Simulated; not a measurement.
Values are calculated unless marked as measured or tabulated.
Species: S2+. Configuration: [Ne] 3s2 3p1 4f1 (not the ground configuration).

Level of theory: Dirac Kohn-Sham, SOGGA, spin-unpolarised, spherical densities, point nucleus; open shells fill j = l - 1/2 first (a radial shooting solver on a logarithmic mesh with Libxc functionals).

Energy parts (hartree):
total: -396.09876
kinetic: 397.93269
electron-nucleus: -928.82107
Hartree: 158.47309
exchange-correlation: -23.68347

Orbitals (lengths in bohr, moments of r in powers of bohr; r(max) is where P^2 peaks):
| orbital | occ. | eigenvalue (hartree) | r(max) | <r^4> | <r^2> | <r> |
|---|---|---|---|---|---|---|
| 1s1/2 | 2 | -89.63598 | 0.06336 | 0.0004140 | 0.01266 | 0.09697 |
| 2s1/2 | 2 | -9.09259 | 0.3884 | 0.1342 | 0.2722 | 0.4783 |
| 2p1/2 | 2 | -7.10982 | 0.3241 | 0.1253 | 0.2414 | 0.4395 |
| 2p3/2 | 4 | -7.06320 | 0.3259 | 0.1276 | 0.2437 | 0.4418 |
| 3s1/2 | 2 | -1.71915 | 1.343 | 11.01 | 2.656 | 1.524 |
| 3p1/2 | 1 | -1.28505 | 1.442 | 16.85 | 3.215 | 1.666 |
| 3p3/2 | 0 | -1.28019 | 1.447 | 17.04 | 3.233 | 1.671 |
| 3d3/2 | 0 | -0.68969 | 1.645 | 47.25 | 5.015 | 2.049 |
| 3d5/2 | 0 | -0.68943 | 1.646 | 47.32 | 5.019 | 2.049 |
| 4s1/2 | 0 | -0.54599 | 3.479 | 375.4 | 16.12 | 3.784 |
| 4f5/2 | 1 | -0.22757 | 5.293 | 2028 | 37.03 | 5.760 |
| 4f7/2 | 0 | -0.22757 | 5.293 | 2028 | 37.03 | 5.761 |

The highest occupied level is 4f5/2 at -6.193 eV. The configuration is held as typed, so some empty levels lie below it. The density falls to 0.001 e/bohr^3 at r = 3.65 bohr.

Time and hardware: the run behind this took 0.08 s of wall time on one thread of Arm Neoverse V2. The host was shared with other jobs, which can slow a run.
